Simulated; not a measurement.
Values are calculated unless marked as measured or tabulated.
Th5+, configuration [Hg] 6p5. Level of theory: scalar-relativistic Kohn-Sham, r2SCAN, spin-polarised, spherical densities, finite nucleus; open shells are filled with parallel spins first (spin-orbit coupling, left out, can overturn this in heavy ions); meta-GGA in the generalised Kohn-Sham scheme; Fermi nuclear charge, rms radius 5.7848 fm (a radial shooting solver on a logarithmic mesh with Libxc functionals).

Local quantities along the radius. ELF = 1/(1 + alpha^2) is the electron localisation function; alpha = (tau - tau_W)/tau_unif compares the Pauli kinetic energy density with that of the uniform gas (summed over spins). tau is taken from the large components.

```
   r/bohr * ELF (the largest magnitude, 1, reaches the edge; | marks zero)
 0.000559 |                                                      *
0.0007456 |                                                      *
 0.001002 |                                                      *
 0.001337 |                                                      *
 0.001798 |                                                      *
 0.002397 |                                                      *
 0.003223 |                                                      *
 0.004299 |                                                      *
  0.00578 |                                                     *
 0.007709 |                                                    *
  0.01036 |                                              *
  0.01382 |                               *
  0.01859 |                  *
  0.02479 |                      *
  0.03333 |                                   *
  0.04445 |                                        *
  0.05976 |                            *
  0.07971 |                  *
   0.1072 |                                *
   0.1429 |                                     *
   0.1922 |                 *
   0.2563 |                          *
   0.3419 |                                      *
   0.4596 |                       *
    0.613 |                     *
   0.8242 |                                   *
    1.099 |                      *
    1.478 |                          *
    1.971 |                                        *
     2.65 |                           *
    3.535 |  *
    4.752 *
```

On this mesh the ELF has minima near r = 0.021, 0.080, 0.22, 0.53, 1.3 bohr, which separate the shells, and maxima near 0.044 (0.74), 0.12 (0.70), 0.34 (0.72), 0.82 (0.66), 2.0 (0.74).

Run time: the calculation behind this took 0.33 s of wall time on one thread (processor not recorded).
